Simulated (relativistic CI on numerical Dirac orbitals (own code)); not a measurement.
One change at a time: Fl³⁹⁺

Base calculation: Dirac-Coulomb-Breit CI, KLI orbitals optimised for each configuration, model QED, unscaled Slater integrals.

Configuration list (outside the closed core [Kr] 4d10 4f14): 5s2.5p6.5d7, 5s2.5p6.5d6.5f, 5s2.5p5.5d8, 5s2.5p4.5d9, 5s2.5p6.5d6.5g, 5s2.5p6.5d6.6s, 5s.5p6.5d8, 5s2.5p6.5d5.5f.6s, 5s2.5p6.5d6.6p, 5s2.5p6.5d5.6s2, 5p6.5d9, 5s2.5p6.5d6.6d, 5s2.5p6.5d5.6p2, 5s.5p5.5d9, 5s2.5p6.5d6.7s, 5s.5p6.5d6.6s2. Levels of other configurations are missing.

Variants: (1) QED terms removed; (2) one mean potential for all configurations. Shifts of the energy above 5s2.5p6.5d7 4F_9/2, in cm⁻¹, for the lowest level and the first level of each name with at least 55 % of one term (blank where a level changes its place among those of its configuration and J or its character, or is not in the variant):

| Level | Base | Δ(1) | Δ(2) |
| --- | --- | --- | --- |
| 5s2.5p6.5d7 4F_9/2 | 0 | 0 | 0 |
| 5s2.5p6.5d7 4F_7/2 | 333918 | -583 | -48 |
| 5s2.5p6.5d7 4P_5/2 | 364806 | -583 | -48 |
| 5s2.5p6.5d7 2H_11/2 | 379728 | -581 | -54 |
| 5s2.5p6.5d7 2F_7/2 | 395193 | -578 | -52 |
| 5s2.5p6.5d7 2F_5/2 | 401789 | -571 | -52 |
| 5s2.5p6.5d7 2D_3/2 | 451342 | -563 | -51 |
| 5s2.5p6.5d7 4F_5/2 | 687692 | -1160 | -95 |
| 5s2.5p6.5d7 2H_9/2 | 716810 | -1162 | -101 |
| 5s2.5p5.5d8 4G°_11/2 | 1740414 | +3535 | -2279 |

At this charge energies of transitions that change n are usually good to better than 1 %, and those within a shell (Δn = 0) to a few per cent. Terms inside the open d or f shell come out 10 to 20 % too wide with unscaled integrals.

Ionisation energy from the two ground configurations alone: base 1437.44 eV.

LS names give the leading component of a level, which can be under half, so a name can repeat, a term be missing and a line seem to break the LS rules.

Run times: 3 timed runs behind this took 1.6 to 2.9 s of wall time each, on one thread (processor not recorded).
